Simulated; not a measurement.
`C=C[Si](F)(Cl)Cl` + NH₃ → `N[Si](F)(Cl)Cl` + ethylene  (ligand exchange at the Si–C bond)

Gas-phase electronic energies from the program, PBE0-D4/def2-TZVP geometries. CCSD(T)/CBS adds triple-zeta CCSD(T) − MP2 to the extrapolated MP2 energy (def2 sets, frozen cores). This one scheme is used for every species. Each species was taken in one conformer, which may not be the lowest.

```csv
species,CCSD(T)/CBS(def2) energy (Eh)
`C=C[Si](F)(Cl)Cl`,-1386.50243
NH₃,-56.50880
`N[Si](F)(Cl)Cl`,-1364.55198
`C=C`,-78.48111
```

(1) Work out ΔE.

Largest T1 diagnostic among the species: 0.011.

Results:

(1) ΔE = (-1364.55198) + (-78.48111) − (-1386.50243) − (-56.50880) = -0.02186 Eh = -57.4 kJ/mol.

From BLYP to BHLYP (50 % exact exchange), in def2-TZVPP and without D4, ΔE moves by −9.2 kJ/mol. The D4 term adds +3.9 kJ/mol with B3LYP and +2.5 kJ/mol with PBE0; it sums over pairs of atoms, weighted by their polarisabilities, and B3LYP, whose exchange is more repulsive, gets the larger term. In def2-TZVPP, CCSD(T) changes the Hartree–Fock value by +14.8 kJ/mol (the triples alone add +2.9 kJ/mol) and MP2 changes it by +15.0 kJ/mol.

B3LYP here is the variant with VWN-RPA as its local correlation; programs differ in this.

Wall-clock times of runs on species here (4 to 9 atoms): PBE0-D4/def2-TZVPP single point (4 runs), 0.46 to 2.9 s each; PBE0-D4/def2-TZVP vibrational analysis (4 runs), 7.5 s to 2 min each. They ran on 2 to 4 threads of AMD EPYC 7R13 or Intel Xeon 6975P-C (where recorded). Some hosts were shared, and the program was a development build.
